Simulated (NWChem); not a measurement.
System: C2H7N2, doublet; SMILES C(C[NH])N

```xyz
11

N     -0.0764     1.9660     0.0416
C      0.4833     0.6560    -0.0403
C     -0.5009    -0.5073     0.0604
N      0.1905    -1.7724    -0.0747
H     -0.9757     1.9370    -0.4636
H      1.2758     0.5499     0.7244
H      1.0118     0.5584    -1.0149
H     -1.2281    -0.4170    -0.7663
H     -1.0847    -0.3922     0.9996
H      0.7807    -1.9410     0.7383
H     -0.4732    -2.5426    -0.1062
```
Atoms are numbered in this order, from 1.

Program: NWChem. Spin-unrestricted. Structure relaxed at the PBE0/def2-SVP, spin-unrestricted level. No stability test was run on the SCF state. Level TPSS/def2-SVPD: energy and gradient; each run changes one setting, and changes count from the defaults (medium grid, exact Coulomb integrals, symmetry on).

Question: Which setting moves the energy most, and by about how much (symmetry off; Coulomb fitting, Ahlrichs set; Becke weights; coarse grid; extra-fine grid; defaults)?

Answer: Coulomb fitting, Ahlrichs set, by about 900 μHa.
```
setting                        size of the energy change (μHa)  largest change of a gradient component (μHa/bohr)  time, defaults = 1 (rough)
-----------------------------  -------------------------------  -------------------------------------------------  --------------------------
defaults                                                  < 10                                               < 30                     about 1
Coulomb fitting, Ahlrichs set                              900                                                100                         0.4
symmetry off                                              < 10                                        other frame                     about 1
extra-fine grid                                           < 10                                               < 30                           2
coarse grid                                                 90                                                200                     about 1
Becke weights                                               10                                                 50                     about 1
```
